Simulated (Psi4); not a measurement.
H3Cl2GaO, singlet, geometry from GFN2-xTB (such geometries of metal compounds can be far from the true shape).

The Psi4 input:
```
memory 2 GB

molecule mol {
0 1
  Ga    0.373021   -0.201404   -0.225844
  H     1.617941   -0.366566   -1.110534
  Cl    0.623845   -0.051307    1.850631
  Cl   -1.491149   -0.784675   -0.988642
  O     0.202399    1.981425   -0.662559
  H    -0.489405    2.325314   -1.239811
  H     0.432776    2.645077   -0.001829
}

set basis pcseg-1
set reference rks

energy('pbe')
print_variables()
```

Question: What nuclear repulsion energy does Psi4 with PBE/pcseg-1 give?

Answer: 459.9927 Eh

Question: Predict the total energy from PBE/pcseg-1.

Answer: -2921.398815 Ha

Question: Give the dipole moment at the level PBE/pcseg-1.

Answer: 4.62 D

Question: What is the computed number of basis functions (PBE/pcseg-1)?

Answer: 92
